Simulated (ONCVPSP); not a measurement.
# iodine (I) ONCV: all-electron and pseudo phase curves

```json
{
 "Element": "I (Z = 53)",
 "Generator": "ONCVPSP 4.0.1",
 "Type": "optimised norm-conserving Vanderbilt (ONCV)",
 "Functional": "PBE",
 "Relativity": "fully relativistic",
 "Frozen core": "[Kr]",
 "Valence charge": "17",
 "Reference configuration": "4d10 5s2 5p5",
 "Partial waves": "5s: rc 1.45 bohr, ncon 4, nbas 9, qcut 3.5 1/bohr, 2 projectors, debl 3.6 Ha; 5p: rc 1.60 bohr, ncon 4, nbas 9, qcut 4.9 1/bohr, 2 projectors, debl 2.4 Ha; 4d: rc 1.00 bohr, ncon 4, nbas 8, qcut 8.5 1/bohr, 2 projectors, debl 2.5 Ha",
 "Local potential": "polynomial inside 0.80 bohr (lpopt 3, dvloc0 0 Ha)",
 "Core correction": "polynomial model core, fcfact 0.4"
}
```

Open shells are filled in proportion to 2j + 1.

The phase is arctan(r·R′/R) of the radial function R(r), unwrapped; energies in Ha, scanned from -3 to 5 Ha. A pole is an energy at which the radial function vanishes at the test radius. The pseudo phase is shifted by a multiple of π to meet the all-electron one at the reference energy, and phase errors are pseudo minus all-electron; the curves can meet again beyond the range given. Levels narrower than the energy grid can be missing from the lists of poles.

```tsv
channel	radius (bohr)	reference energy (Ha)	poles, all-electron	poles, pseudo	unbroken range about the reference energy with phases within 0.05 rad	phase error 1 Ha above the reference energy (rad)
s	1.47	-0.64	none	none	the whole range	-0.001
p3/2	1.62	-0.25	4.84	4.93	above -2.5	+0.001
p1/2	1.62	-0.29	4.45	-1.01, 4.40	above -0.9	+0.001
d5/2	1.02	-1.82	2.24	2.24	the whole range	+0.000
d3/2	1.02	-1.88	2.07	2.07	the whole range	+0.000
```

Note: ghosts flagged at negative energy: s at -151.0 eV, p3/2 at -85.9 eV, p1/2 at -27.6 eV; GHOST(+) flagged for s at 171.1 eV. A true bound ghost makes a file unfit for plane-wave use.

Phases in the p3/2 channel:

```csv
E (Ha),all-electron,pseudo
-2.98,1.264,1.455
-2.54,1.209,1.263
-2.10,1.141,1.165
-1.66,1.048,1.059
-1.22,0.908,0.913
-0.78,0.678,0.679
-0.34,0.284,0.284
0.10,-0.265,-0.265
0.54,-0.736,-0.735
0.98,-1.022,-1.021
1.42,-1.190,-1.189
1.86,-1.296,-1.296
2.30,-1.369,-1.369
2.74,-1.423,-1.423
3.18,-1.464,-1.464
3.62,-1.498,-1.497
4.06,-1.527,-1.525
4.50,-1.553,-1.549
4.94,-1.576,-1.571
```

Cost: the ONCVPSP run behind this took 8.4 s of wall time on one thread (processor not recorded).
